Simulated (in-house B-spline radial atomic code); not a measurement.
Inner-shell binding energies (edges) and X-ray emission energies of free atoms and ions, as differences of relaxed hole-state energies with first-order Breit, QED and recoil terms, without correlation or multiplet splittings, in NIST's listed ground configurations. For neutral atoms such line energies lie within some 1 to 5 eV of tabulated X-ray lines (up to 20 eV for the heaviest). K = 1s, L1 = 2s, L2 = 2p1/2, L3 = 2p3/2, M3 = 3p3/2. A dash marks a subshell that is part filled or wasn't run, or a line left out. Computed with a B-spline radial code for spherical atoms: Dirac-Hartree-Fock, average of the configuration, finite nuclei.

| ion | configuration | K edge (eV) | L1 edge (eV) | L3 edge (eV) | K-L3 (eV) | K-L2 (eV) | K-M3 (eV) |
| --- | --- | --- | --- | --- | --- | --- | --- |
| Pt7+ | [Xe] 4f14 5d3 | 78512 | 14009.6 | 11686.1 | 66825.9 | 65116.5 | 75739.5 |
| Au7+ | [Xe] 4f14 5d4 | 80843.2 | 14485.2 | 12043.2 | 68800 | 66985.2 | 77970.6 |
| Hg7+ | [Xe] 4f14 5d5 | ? | ? | ? | ? | ? | ? |
| Tl7+ | [Xe] 4f14 5d6 | 85643 | 15470.7 | 12774.5 | 72868.5 | 70826.4 | 82564.5 |
| Pb7+ | [Xe] 4f14 5d7 | ? | ? | ? | ? | ? | ? |
| Bi7+ | [Xe] 4f14 5d8 | 90632 | 16503.5 | 13528.5 | 77103.6 | 74810.5 | 87339.8 |
| Po7+ | [Xe] 4f14 5d9 | 93199.4 | 17038.2 | 13914 | 79285.4 | 76857.2 | 89797.4 |
| At7+ | [Xe] 4f14 5d10 | 95818.4 | 17585.9 | 14305.3 | 81513.2 | 78943.1 | 92304.8 |
| Fr7+ | [Xe] 4f14 5d10 6s2 | 101220 | 18734.7 | 15119.7 | 86100 | 83224.6 | 97462.4 |

(1) Fill in the row of Hg7+.

(2) Fill in the row of Pb7+.

## Answers

(1) K edge (eV): 83219.7; L1 edge (eV): 14972.2; L3 edge (eV): 12406; K-L3 (eV): 70813.7; K-L2 (eV): 68888.1; K-M3 (eV): 80245.1.

(2) K edge (eV): 88113.3; L1 edge (eV): 15981; L3 edge (eV): 13148.6; K-L3 (eV): 74964.7; K-L2 (eV): 72800.2; K-M3 (eV): 84929.

Cost: 54 timed runs behind this took 0.88 to 2.9 s of wall time each (median 1.1 s), on one thread (processor not recorded).
